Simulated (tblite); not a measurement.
Compound: C5H13PS2.
Z-matrix (Å and degrees, GFN2-xTB geometry), rows numbered from 1:
```
C 
C   1  1.5212
C   2  1.5241  1  111.50
P   3  1.8371  2  111.23  1   -60.08
S   4  1.9295  3  117.34  2   -48.98
C   4  1.8464  3  103.10  2  -175.77
S   6  1.8206  4  112.39  3   -70.48
C   7  1.8130  6   98.45  4   -87.55
H   1  1.0871  2  110.59  3  -175.52
H   1  1.0887  2  110.86  3   -55.07
H   1  1.0914  2  109.80  3    65.36
H   2  1.0922  1  110.18  3   121.25
H   2  1.0933  1  109.12  3  -120.26
H   3  1.0965  2  110.30  1  -177.72
H   3  1.0933  2  111.68  1    61.35
H   4  1.3990  3  102.71  2    80.25
H   6  1.0927  4  108.47  3    48.99
H   6  1.0922  4  109.92  3   167.55
H   8  1.0850  7  106.97  6   172.12
H   8  1.0874  7  109.74  6    52.73
H   8  1.0870  7  109.32  6   -68.70
```

Method: GFN2-xTB as coded in tblite; computed harmonic values from a numerical Hessian at the method's own geometry, unscaled. The method is semi-empirical: single wavenumbers can be off by several per cent or more. Modes of hydrogen on phosphorus can be 10 to 20 % off. One conformer, not necessarily the lowest.

Harmonic wavenumbers (cm⁻¹): 29.3, 51.3, 75.1, 98.5, 124.2, 128.5, 161.2, 210.8, 215.0, 268.3, 293.4, 300.4, 418.2, 619.8, 656.8, 703.5, 725.5, 731.7, 747.7, 792.8, 825.0, 889.3, 900.5, 938.8, 944.5, 952.8, 1018.7, 1043.1, 1055.5, 1114.3, 1141.7, 1181.9, 1225.4, 1268.5, 1320.6, 1337.3, 1379.9, 1406.3, 1413.0, 1442.9, 1449.2, 1478.2, 1491.2, 1499.3, 2215.9, 2915.0, 2943.7, 2948.3, 2953.1, 2967.2, 2978.9, 2993.2, 3011.5, 3020.4, 3023.2, 3045.2, 3063.9.

A = 1575, B = 699.6, C = 568.5 MHz; mass 168.020 u (most abundant isotopes); point group C1, symmetry number 1.

Q: What is the zero-point energy?

A: ½Σν̃ = 37075 cm⁻¹ = 443.51 kJ/mol.

Q: What is S at 350 K and 1 bar for an ideal gas of classical rigid rotors and harmonic oscillators?

A: Translation 176.09, rotation 130.11, vibration 191.52: S = 497.7 J/(mol K).

Q: And Cp and H(350 K) − H(0)?

A: Cp = 205.11 J/(mol K), of which vibrations give 171.85 (their classical limit is 57 R = 473.9); H(350 K) − H(0) = 44.25 kJ/mol without the zero-point energy, 32.61 from vibrations.

Q: What must be added to the electronic energy to get the Gibbs energy at 350 K and 1 bar?

A: ZPE + [H(350 K) − H(0)] − T·S = 443.51 + 44.25 − 174.20 = 313.56 kJ/mol.

Q: Blend soft modes into free rotors: weight 1/[1 + (100 cm⁻¹/ν̃)⁴] for the oscillator and the rest for a rotor with moment μB/(μ + B), μ = h/(8π²ν), B = 10⁻⁴⁴ kg m². What vibrational entropy results?

A: 171.55 J/(mol K) in place of 191.52, which changes −T·S at 350 K by +6.99 kJ/mol.

Q: Which modes carry the vibrational entropy at 350 K?

A: 29.3 cm⁻¹: 25.92; 51.3 cm⁻¹: 21.27; 75.1 cm⁻¹: 18.12; 98.5 cm⁻¹: 15.89; 124.2 cm⁻¹: 13.99; 128.5 cm⁻¹: 13.72 J/(mol K); the other 51 give 82.61 together.

Hindered rotation and anharmonicity are outside this model. Other conformers, if any are populated, would add a mixing term that is left out. The structure is chiral; the term R ln 2 for an equal mix with its mirror image is left out.

The GFN2-xTB harmonic vibrations run behind this (21 atoms in its input) took 0.94 s on one thread of Arm Neoverse V2. The host was shared with other jobs.
